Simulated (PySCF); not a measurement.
## Polarisability and C₆ of No⁶⁰⁺ (nobelium, charge +60)

[Kr] 4d6, high-spin 5D determinant. All numbers are calculated (PySCF 2.14, scalar relativity by spin-free X2C-1e, in an even-tempered Gaussian basis (18 s from 9.5 bohr⁻², ratio 2.5; 14 p from 12 bohr⁻², ratio 2.5; 8 d from 12 bohr⁻², ratio 2.5; 4 f from 54 bohr⁻², ratio 2.7; 3 g from 81 bohr⁻², ratio 2.7)). Coupled (time-dependent) response in atomic units; α is the mean over directions.

| method | mean α (bohr³) | α xx, yy, zz | C₆ (like pair) | S(−4) |
| --- | --- | --- | --- | --- |
| UHF | 0.006257 | 0.005893, 0.005893, 0.006987 | 0.0009083 | 1.175e-05 |

S(−4) is the Cauchy moment in α(ω) = α(0) + S(−4) ω² + …

Spin-orbit coupling is absent.

α(iu) at UHF:

```tsv
u (hartree)	α(iu) (bohr³)
0	0.006257
3.00	0.006154
6.00	0.005871
12.0	0.005025
18.0	0.004167
24.0	0.003468
30.0	0.002933
45.0	0.002078
60.0	0.001594
90.0	0.001076
150	0.0006328
```

For an ion, C₆ is the dispersion term alone; charge-induced terms of lower order in 1/R come first.

The components differ because the open shell of this determinant is not spherical; for a pure term their mean is the scalar polarisability.

Spin-orbit coupling is strong in this species (close to jj coupling), so the high-spin LS determinant is a model state, not a physical level.
